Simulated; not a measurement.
```yaml
crystal:
  periodic: [false, false, false]
  atoms:
    - {symbol: Co, position_ang: [0.005098, 0.004260, -0.709459]}
    - {symbol: C, position_ang: [1.197886, 0.092913, 0.973210]}
    - {symbol: C, position_ang: [0.453453, -1.147934, 1.006734]}
    - {symbol: C, position_ang: [-0.922707, -0.808825, 0.990532]}
    - {symbol: C, position_ang: [-1.032517, 0.643636, 0.983710]}
    - {symbol: C, position_ang: [0.277169, 1.199009, 1.014160]}
    - {symbol: H, position_ang: [2.291845, 0.175292, 0.955316]}
    - {symbol: H, position_ang: [0.880600, -2.157089, 1.008874]}
    - {symbol: H, position_ang: [-1.765462, -1.510164, 0.976970]}
    - {symbol: H, position_ang: [-1.973294, 1.207252, 0.967665]}
    - {symbol: H, position_ang: [0.538755, 2.262898, 1.026067]}
    - {symbol: C, position_ang: [1.260296, -0.021308, -1.893024]}
    - {symbol: O, position_ang: [2.112764, -0.035575, -2.686919]}
    - {symbol: C, position_ang: [-1.241173, 0.036000, -1.904381]}
    - {symbol: O, position_ang: [-2.082694, 0.059636, -2.709456]}
basis:
  gaussian: {orbitals: def2-TZVPD}
total_charge: -1
magnetization: {spin_polarized: true, initial_magnetization: 1}
hamiltonian: {xc: pbe0, dispersion: d4}
scf: {omitted_lower_state_checks: [starts]}
output: {orbitals: {seedname: orbitals}}
```

```sh
$ dft run in.yaml --threads 4 --pin off --events-out ev --progress --plain --max-ram 4787MiB
```

Question: Does this run fit into the memory that it is given?

Answer: No. It has 432 basis functions, and the program plans for 6 GiB where 5 GiB are given.

Timing: the PBE0-D4/def2-TZVPD single point behind this (15 atoms in its input) lasted 9.5 s of wall time on 4 threads of Arm Neoverse V2. The host was shared, and the program was a development build.
